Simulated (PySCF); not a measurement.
Isomers of C5H8O2.

All values: B3LYP/def2-SVPD (PySCF) at GFN2-xTB geometries, gas phase, one conformer each. Core orbitals are frozen in the response; Δα² is half the sum of the squared differences of the principal polarisabilities.

Question: Rank by dipole moment, lowest first.
A. `[O:1]=[CH:2][O:3][CH2:4][CH:5]1[CH2:6][CH2:7]1` with O1–C2–O3–C4 -1°, C2–O3–C4–C5 -81°, O3–C4–C5–C6 -148°
B. `[CH2:1]=[CH:2][O:3][C:4](=[O:5])[CH2:6][CH3:7]` with C1–C2–O3–C4 180°, C2–O3–C4–O5 0°, O3–C4–C6–C7 180° (vinyl propionate)
C. `[CH3:1][C@@H:2]1[CH2:3][C:4](=[O:5])[CH2:6][O:7]1` with C1–C2–C3–C4 -146°, C2–C3–C4–O5 -168°, C3–C4–C6–O7 8°, C4–C6–O7–C2 -26°
D. `[CH2:1]=[CH:2][O:3][CH2:4][CH2:5][CH:6]=[O:7]` with C1–C2–O3–C4 0°, C2–O3–C4–C5 180°, O3–C4–C5–C6 -66°, C4–C5–C6–O7 -137°

Answer: B (1.78 D), A (2.17 D), C (2.36 D), D (2.89 D).

Question: Rank by HOMO energy, highest first.
A. `[CH2:1]=[CH:2][O:3][CH2:4][CH2:5][CH:6]=[O:7]` with C1–C2–O3–C4 0°, C2–O3–C4–C5 180°, O3–C4–C5–C6 -66°, C4–C5–C6–O7 -137°
B. `[O:1]=[CH:2][O:3][CH2:4][CH:5]1[CH2:6][CH2:7]1` with O1–C2–O3–C4 -1°, C2–O3–C4–C5 -81°, O3–C4–C5–C6 -148°
C. `[CH3:1][C@@H:2]1[CH2:3][C:4](=[O:5])[CH2:6][O:7]1` with C1–C2–C3–C4 -146°, C2–C3–C4–O5 -168°, C3–C4–C6–O7 8°, C4–C6–O7–C2 -26°
D. `[CH2:1]=[CH:2][O:3][C:4](=[O:5])[CH2:6][CH3:7]` with C1–C2–O3–C4 180°, C2–O3–C4–O5 0°, O3–C4–C6–C7 180°

Answer: A (-6.92 eV), C (-7.08 eV), D (-7.25 eV), B (-8.02 eV).

All values together:

```
           SMILES  μ (D)  HOMO (eV)  LUMO (eV)  α (Å³)  Δα (Å³)
      C=COC(=O)CC   1.78      -7.25      -0.74   10.54     6.40
       O=COCC1CC1   2.17      -8.02      -0.24    9.67     2.78
C[C@@H]1CC(=O)CO1   2.36      -7.08      -1.17    9.61     3.04
        C=COCCC=O   2.89      -6.92      -1.19   10.31     4.43
```

Conformers: `[CH2:1]=[CH:2][O:3][C:4](=[O:5])[CH2:6][CH3:7]` with C1–C2–O3–C4 180°, C2–O3–C4–O5 0°, O3–C4–C6–C7 180°; `[O:1]=[CH:2][O:3][CH2:4][CH:5]1[CH2:6][CH2:7]1` with O1–C2–O3–C4 -1°, C2–O3–C4–C5 -81°, O3–C4–C5–C6 -148°; `[CH3:1][C@@H:2]1[CH2:3][C:4](=[O:5])[CH2:6][O:7]1` with C1–C2–C3–C4 -146°, C2–C3–C4–O5 -168°, C3–C4–C6–O7 8°, C4–C6–O7–C2 -26°; `[CH2:1]=[CH:2][O:3][CH2:4][CH2:5][CH:6]=[O:7]` with C1–C2–O3–C4 0°, C2–O3–C4–C5 180°, O3–C4–C5–C6 -66°, C4–C5–C6–O7 -137°.

Timing: 4 timed runs behind this (TDDFT B3LYP/def2-SVPD; inputs of 15 atoms) needed 30 to 59 s of wall time each, on one thread of Arm Neoverse N1 (where recorded). Some hosts were shared, so the times are rough.
